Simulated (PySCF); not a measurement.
An unknown shows these calculated signals:

$^{1}$H NMR (600 MHz, computed): δ 8.32 (s, 1H), 5.85 (q, 1H), 5.10 (s, 3H), 2.12 (s, 3H), 1.56 (d, 3H).

$^{13}$C{$^{1}$H} NMR (computed): δ 189.0 (C), 166.3 (CH), 77.7 (CH), 25.1 (CH3), 20.7 (CH3).

PySCF calculation with GIAO PBE0/pcSseg-1 shieldings and structure optimised with GFN2-xTB; averaged over atoms made equivalent by symmetry, fast rotation or ring inversion, no solvent, non-relativistic Hamiltonian, single conformer.

δ = σ(ref) − σ, references computed at the same level: TMS for $^{1}$H, $^{13}$C.

Question: Which of these does the molecule contain: an S-methyl group, a Si–H bond, a tert-butyl group, an ester, an OH group?

Answer: 
- An S-methyl group: no.
- A Si–H bond: yes (δH 5.10 (s)).
- A tert-butyl group: no.
- An ester: yes (δC 166.3; δH 8.32 (s)).
- An OH group: no.

The data belong to `O=CO[C@H](/C(C)=N/[SiH3])C`, C5H11NO2Si; they needn't prove each group on their own.

Carbon signals by region: 2 in the far downfield region (above 160 ppm), 1 at 50–100 ppm, 2 below 50 ppm. Above 160 ppm: 189.0, C=N carbon, 166.3, ester carbonyl carbon.

Shifts are as computed. Against solution values, carbons near 30 ppm lie about +3 ppm off and those near 130 ppm about +5 ppm. Of 1211 compounds with measured shifts, 218 miss one by over three times the rms of a fit or turn the order of signals round; such compounds aren't used in these exercises. No couplings were computed; multiplicities are counted from neighbouring protons, with m where these are inequivalent, close in shift, in a saturated or five-membered ring or joined by F or P, and br s for small geminal =CH2 splittings.

Time and hardware: the PBE0/pcSseg-1 NMR shielding run behind this (20 atoms in its input) took 36 s of wall time on one thread of Arm Neoverse V2, with a peak memory of 0.96 GiB. The host was shared, so the time is rough.
